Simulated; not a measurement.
All-electron atom: the rutherfordium ion Rf2+ in [Rn] 5f14 7s2.

Calculated with a radial shooting solver on a logarithmic mesh with Libxc functionals: Dirac Kohn-Sham, BLYP, spin-unpolarised, spherical densities, point nucleus.

Energy parts (hartree):
part                        energy
total                  -38779.8478
kinetic                 52047.4675
electron-nucleus      -104304.8981
Hartree                 14085.5188
exchange-correlation     -607.9360

Orbitals (lengths in bohr, moments of r in powers of bohr; r(90%) holds 90 % of the orbital's charge):
orbital  occ.  eigenvalue (hartree)      <r>  r(90%)  small-component weight
1s1/2       2             -5799.613  0.01119  0.0211                1.72e-01
2s1/2       2             -1138.320  0.04608  0.0738                4.17e-02
2p1/2       2             -1100.751  0.03659  0.0632                4.18e-02
2p3/2       4             -835.7110  0.04863  0.0792                3.32e-02
3s1/2       2             -298.5580   0.1211   0.180                1.45e-02
3p1/2       2             -281.7121   0.1129   0.172                1.45e-02
3p3/2       4             -218.6977   0.1344   0.202                1.19e-02
3d3/2       4             -193.8228   0.1151   0.179                1.18e-02
3d5/2       6             -182.1569   0.1211   0.187                1.12e-02
4s1/2       2             -81.82414   0.2607   0.374                5.51e-03
4p1/2       2             -74.01788   0.2574   0.374                5.40e-03
4p3/2       4             -56.61210   0.2977   0.429                4.42e-03
4d3/2       4             -44.79887   0.2904   0.429                4.20e-03
4d5/2       6             -41.79828   0.3016   0.444                3.98e-03
4f5/2       6             -26.23366   0.2827   0.433                3.63e-03
4f7/2       8             -25.38110   0.2880   0.440                3.54e-03
5s1/2       2             -19.89305   0.5248   0.739                1.98e-03
5p1/2       2             -16.61219   0.5388   0.765                1.86e-03
5p3/2       4             -11.94286   0.6224   0.884                1.47e-03
5d3/2       4              -7.27186   0.6732   0.976                1.24e-03
5d5/2       6              -6.59279   0.7009    1.02                1.16e-03
6s1/2       2              -3.51270    1.140    1.62                4.96e-04
6p1/2       2              -2.49595    1.255    1.80                4.05e-04
6p3/2       4              -1.73069    1.518    2.19                2.74e-04
5f5/2       6              -1.36619   0.9256    1.45                6.93e-04
5f7/2       8              -1.25618   0.9544    1.50                6.58e-04
7s1/2       2              -0.74691    2.831    4.04                7.99e-05
6d3/2       0              -0.69601    2.173    3.29                1.26e-04
6d5/2       0              -0.64716    2.300    3.48                1.11e-04
7p1/2       0              -0.54155    3.342    4.80                5.72e-05
7p3/2       0              -0.44637    3.909    5.57                4.42e-05

The highest occupied level is 7s1/2 at -20.324 eV. For comparison, the ionisation energy in NIST's Atomic Spectra Database is 23.84 eV (theoretical). In exact Kohn-Sham theory the highest level is minus the ionisation energy, but local and semilocal functionals leave it too shallow, through self-interaction and a potential that decays too fast; potentials with the right tail come closer. The density falls to 0.001 e/bohr^3 at r = 4.25 bohr.

Time and hardware: the run behind this took 0.24 s of wall time on one thread (processor not recorded).
